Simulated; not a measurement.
Input (MP2/def2-TZVP):

Input:
```yaml
crystal:
  periodic: [false, false, false]
  atoms:
    - {symbol: Mo, position_ang: [0.00012306, -0.00274550, -0.04528548]}
    - {symbol: H, position_ang: [1.38830734, 0.05997238, 0.95463428]}
    - {symbol: H, position_ang: [-1.39347596, 0.05533854, 0.94735578]}
basis:
  gaussian:
    orbitals: def2-TZVP
magnetization: {spin_polarized: true, initial_magnetization: 4}
correlation: {method: mp2, electrons: outside_noble_gas}
relax: {f_tol: 0.003, max_steps: 100}
```

End of the output:

```
these checks for a lower state are left out or cut short: starts, cluster_reference, orbital_swaps, neighbouring_geometries, increment
integrals: 0.01 GiB planned
501 factors; integrals over basis functions are off by at most 1.8e-4 eV
mean field: 0.09 GiB planned
mean field -1868.32189722 eV, -68.6595633287 hartree, gradient 2.9e-6 eV, S^2 6.105062; 0 other end points of the search recorded, 0 dependent functions left out
4 core orbitals not correlated
reference -1868.32189722 eV, -68.6595633287 hartree; 6, 2 occupied and 42, 46 virtual orbitals, 501 factors
densities: 0.08 GiB planned
second order -3.15822879 eV of doubles, -0.00000000 eV of singles
the calculation of the forces begins
relax step   3: F+E_penalty+E_count = -1871.48012601 eV  Δ(F+E_penalty+E_count) = -4.824e-5 eV  max|allowed force component| = 2.620e-3 eV/Å  Δτ_max = 0.0014 Å  (42 SCF iters, accepted)
these checks for a lower state are left out or cut short: cluster_reference
integrals: 0.01 GiB planned
501 factors; integrals over basis functions are off by at most 1.8e-4 eV
mean field: 0.09 GiB planned
mean field evaluation 128: about -1866.4002 eV, gradient 6.3e-2 eV
mean field evaluation 160: about -1866.5447 eV, gradient 1.2e0 eV
mean field evaluation 192: about -1868.2668 eV, gradient 1.9e0 eV
mean field -1868.32189722 eV, -68.6595633287 hartree, gradient 2.9e-6 eV, S^2 6.105062; 10 other end points of the search recorded, 0 dependent functions left out
4 core orbitals not correlated
reference -1868.32189722 eV, -68.6595633287 hartree; 6, 2 occupied and 42, 46 virtual orbitals, 501 factors
densities: 0.08 GiB planned
second order -3.15822879 eV of doubles, -0.00000000 eV of singles
the calculation of the forces begins
Total energy: -1871.48012601 eV, -68.7756260962 hartree
Atom 0 at     0.000132    -0.002939    -0.048482 Å, force    -0.000007     0.000159     0.002620 eV/Å
Atom 1 at     1.377821     0.060052     0.956205 Å, force    -0.000262    -0.000080    -0.001311 eV/Å
Atom 2 at    -1.382999     0.055453     0.948982 Å, force     0.000269    -0.000079    -0.001309 eV/Å
Dipole moment:     0.001988    -0.044349    -0.731520 e Å
Checks for a lower state left out: cluster_reference
```

The spin state was set by rule; other spins were not relaxed.

The determinant is spin-contaminated: <S^2> is 6.11 against 6.00 for a pure state.
